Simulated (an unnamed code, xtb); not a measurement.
**Isomers of C4H13BFN in order of energy**

3 gas-phase structures of C4H13BFN, from a drawn sample of its isomers (lower ones may exist). Each was relaxed with GFN2-xTB; where two conformers were screened, the lower at r2SCAN-D4/def2-SVP is listed:

A. `CC[N+](C)(C)[BH2-]F`, a singlet
B. `CC(C)[N@H+](C)[BH2-]F`, a singlet
C. `CCCC[B@H-]([NH3+])F`, a singlet

Problem. Which do you expect lowest at r2SCAN-D4/def2-SVP, and how would the others follow?

Solution. Calculated order at r2SCAN-D4/def2-SVP: C (0.0), B (13.7), A (18.9) kcal/mol.

Energies above the lowest of each column, in kcal/mol; the last columns are at B3LYP-D3(BJ)/def2-SVP geometries:

```json
{"structure": "C", "GFN2-xTB": "13.2", "HF/STO-3G": "0.0", "r2SCAN-D4/def2-SVP": "0.0", "B3LYP-D3(BJ)/def2-SVP": "0.0", "CCSD(T)/def2-SVP + ΔMP2/def2-TZVPP": "0.0"}
{"structure": "B", "GFN2-xTB": "0.9", "HF/STO-3G": "6.8", "r2SCAN-D4/def2-SVP": "13.7", "B3LYP-D3(BJ)/def2-SVP": "11.8", "CCSD(T)/def2-SVP + ΔMP2/def2-TZVPP": "12.5"}
{"structure": "A", "GFN2-xTB": "0.0", "HF/STO-3G": "9.9", "r2SCAN-D4/def2-SVP": "18.9", "B3LYP-D3(BJ)/def2-SVP": "17.2", "CCSD(T)/def2-SVP + ΔMP2/def2-TZVPP": "16.4"}
```

CCSD(T)/def2-SVP + ΔMP2/def2-TZVPP puts C lowest; GFN2-xTB picks A. Flexible structures stand in one conformer each, not always the lowest. ΔMP2 is the change of the MP2 energy from the smaller to the larger basis.

Programs: unnamed code, xtb 6.7.1.

Wall times with 20 atoms in the input: unnamed code (15 runs), 0.22 to 68 s each. They ran on 4 threads of Arm Neoverse V1. The hosts were shared, so the times are rough. The unnamed code was a development build.
